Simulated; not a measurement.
Problem. No3+, 99 electrons, occupied as [Rn] 5f13. Method: Dirac Kohn-Sham, XLYP, spin-unpolarised, spherical densities, point nucleus; open shells fill j = l - 1/2 first; computed with a radial shooting solver on a logarithmic mesh with Libxc functionals. Some entries of the table are withheld. Estimate them.

orbital,occ.,eigenvalue (eV),<r^2> (bohr^2),r(max) (bohr)
1s1/2,2,-150050.2,0.0001915,0.006593
2s1/2,2,-29211.84,0.002773,0.04101
2p1/2,2,-28236.37,0.001864,0.02828
2p3/2,4,-21734.49,0.003019,0.03864
3s1/2,2,-7625.166,0.01808,0.1167
3p1/2,2,-7186.433,(1),0.1073
3p3/2,4,-5647.893,(2),0.1276
3d3/2,4,-4991.843,(3),0.09729
3d5/2,6,-4701.813,(4),0.1025
4s1/2,2,(5),0.08222,0.2587
4p1/2,2,-1871.086,0.08104,0.2539
4p3/2,4,-1449.694,0.1064,0.2920
4d3/2,4,-1140.201,0.1031,0.2784
4d5/2,6,-1066.516,0.1107,0.2888
4f5/2,6,-658.6501,0.09903,0.2400
4f7/2,8,-637.9390,0.1025,0.2444
5s1/2,2,-502.8615,0.3326,(6)
5p1/2,2,-418.6671,0.3535,0.5341
5p3/2,4,-307.5143,0.4650,0.6093
5d3/2,4,(7),0.5562,0.6419
5d5/2,6,(8),0.6013,0.6651
6s1/2,2,-93.6646,1.593,1.092
6p1/2,2,-68.1668,1.962,1.179
6p3/2,4,-50.4921,2.823,1.395
5f5/2,6,-37.4539,1.199,0.7740
5f7/2,7,-34.9925,1.284,0.7906

Solution. 
(1) 3p1/2 <r^2> (bohr^2): 0.01608
(2) 3p3/2 <r^2> (bohr^2): 0.02210
(3) 3d3/2 <r^2> (bohr^2): 0.01636
(4) 3d5/2 <r^2> (bohr^2): 0.01792
(5) 4s1/2 eigenvalue (eV): -2073.640
(6) 5s1/2 r(max) (bohr): 0.5240
(7) 5d3/2 eigenvalue (eV): -186.9040
(8) 5d5/2 eigenvalue (eV): -170.6132

The calculation behind this took 0.37 s of wall time on one thread of Intel Xeon Platinum 8259CL. The host was shared with other jobs.
